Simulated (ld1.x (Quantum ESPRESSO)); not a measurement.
K: ultrasoft pseudisation with LDA (PZ), fully relativistic reference atom.

potassium (K), ultrasoft, made with ld1.x (Quantum ESPRESSO) 7.5 (LDA (PZ), fully relativistic). Core [Ne], reference 3s2 3p6 4s1 4p0. Waves: 3s (bound): rcut 2.10, rcutus 2.40 bohr; 4s (bound): rcut 2.10, rcutus 2.40 bohr; 3p (bound): rcut 2.00, rcutus 2.45 bohr; 4p (bound, empty): rcut 2.00, rcutus 2.45 bohr; 3d channel at -0.2 Ry: rcut 2.20, rcutus 2.65 bohr; 3d channel at 1.3 Ry: rcut 2.20, rcutus 2.65 bohr. Local part: all-electron potential smoothed inside 2.50 bohr (lloc = -1). Core correction: Bessel-smoothed model core, default radius (core density twice the valence density). Augmentation charge: PSQ, radius 1.60 bohr.

Open shells are filled in proportion to 2j + 1 (rel_dist='average').

Results:

| Property | Result |
| --- | --- |
| Cutoffs needed | 15 Ry and 21 Ry (the cutoffs (Ry, on a coarse ladder) from which the occupation-weighted sum of valence levels, in a spherical-Bessel basis at the reference potential, stays within 10 and 1 mRy of its value at 400 Ry) |
| Ghost test | no extra level below or beside the all-electron valence levels (s, p1/2, p3/2, d3/2, d5/2, f tested) (spherical-Bessel basis up to 400 Ry, 20 bohr box) |
| Largest excitation error | -57 meV (all-electron minus pseudo) for 3s2 3p6 4s0 4p0, out of 5 test configurations |
| Lowest eigenvalue of the overlap operator | 0.08 (s channel) |
| Density cutoff estimated by the generator | 146 Ry |

Generation and tests took about 1.4 s on one core of a shared server CPU.
